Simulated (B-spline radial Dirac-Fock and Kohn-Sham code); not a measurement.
Photoemission from Md²⁺ at 8220 eV, detector at θ = 60°, φ = 180°

System: Md²⁺, 1s2 2s2 2p6 3s2 3p6 3d10 4s2 4p6 4d10 4f14 5s2 5p6 5d10 5f13 6s2 6p6. These are calculated numbers from a radial B-spline solver; the model is Dirac-Hartree-Slater photoionisation with a Latter tail; cross sections with all multipoles, angular parameters from the dipole term and its interference with E2. Thresholds are orbital energies of the model. For linearly polarised light dσ/dΩ = σ/(4π) [1 + β P₂(cos θ) + (δ + γ cos²θ) sin θ cos φ], with θ from the polarisation vector and φ the angle between the beam and the projection of the electron momentum on the plane normal to the polarisation. The dipole factor is 1 + βP₂ and the non-dipole term is the rest of the bracket. Open shells are filled statistically over j.

| subshell | threshold (eV) | σ (kb) | β | γ | δ | dipole factor | non-dipole term | dσ/dΩ (kb/sr) |
| --- | --- | --- | --- | --- | --- | --- | --- | --- |
| 3s | 7427.9 | 7.11 | 1.55 | 1.89 | 0.004 | 0.806 | -0.412 | 0.223 |
| 3p1/2 | 7026.1 | 10.8 | 1.20 | 0.75 | 0.090 | 0.850 | -0.241 | 0.523 |
| 3p3/2 | 5555.5 | 27.4 | 1.39 | 0.01 | 0.019 | 0.826 | -0.017 | 1.76 |
| 3d3/2 | 4913.5 | 31.6 | 1.17 | -0.01 | 0.098 | 0.854 | -0.083 | 1.94 |
| 3d5/2 | 4632.0 | 40.4 | 1.23 | 0.21 | 0.087 | 0.846 | -0.120 | 2.34 |
| 4s | 2013.1 | 2.62 | 1.67 | 0.42 | -0.010 | 0.792 | -0.083 | 0.148 |
| 4p1/2 | 1822.6 | 3.52 | 1.68 | 0.03 | -0.017 | 0.791 | +0.009 | 0.224 |
| 4p3/2 | 1419.3 | 7.54 | 1.69 | -0.04 | 0.018 | 0.789 | -0.007 | 0.469 |
| 4d3/2 | 1115.7 | 6.51 | 1.43 | 0.53 | 0.092 | 0.822 | -0.196 | 0.324 |
| 4d5/2 | 1044.0 | 8.34 | 1.33 | 0.68 | 0.086 | 0.833 | -0.223 | 0.405 |
| 4f5/2 | 642.5 | 2.01 | 0.97 | 1.30 | 0.280 | 0.878 | -0.524 | 0.0567 |
| 4f7/2 | 622.2 | 2.41 | 0.93 | 1.33 | 0.287 | 0.884 | -0.538 | 0.0665 |
| 5s | 479.7 | 0.780 | 1.69 | 0.24 | -0.010 | 0.789 | -0.044 | 0.0463 |
| 5p1/2 | 399.5 | 0.975 | 1.71 | 0.02 | -0.017 | 0.786 | +0.011 | 0.0618 |
| 5p3/2 | 293.5 | 1.96 | 1.73 | 0.01 | 0.020 | 0.784 | -0.018 | 0.119 |
| 5d3/2 | 175.1 | 1.40 | 1.46 | 0.63 | 0.087 | 0.817 | -0.212 | 0.0674 |
| 5d5/2 | 159.3 | 1.76 | 1.34 | 0.76 | 0.084 | 0.832 | -0.238 | 0.0834 |
| 5f5/2 | 28.28 | 0.243 | 0.97 | 1.32 | 0.271 | 0.879 | -0.521 | 0.00692 |
| 5f7/2 | 25.92 | 0.281 | 0.92 | 1.35 | 0.279 | 0.886 | -0.534 | 0.00785 |
| 6s | 82.40 | 0.160 | 1.69 | 0.21 | -0.010 | 0.789 | -0.036 | 0.00956 |
| 6p1/2 | 58.02 | 0.167 | 1.72 | 0.02 | -0.017 | 0.785 | +0.010 | 0.0106 |
| 6p3/2 | 41.39 | 0.281 | 1.74 | 0.02 | 0.020 | 0.783 | -0.021 | 0.0170 |
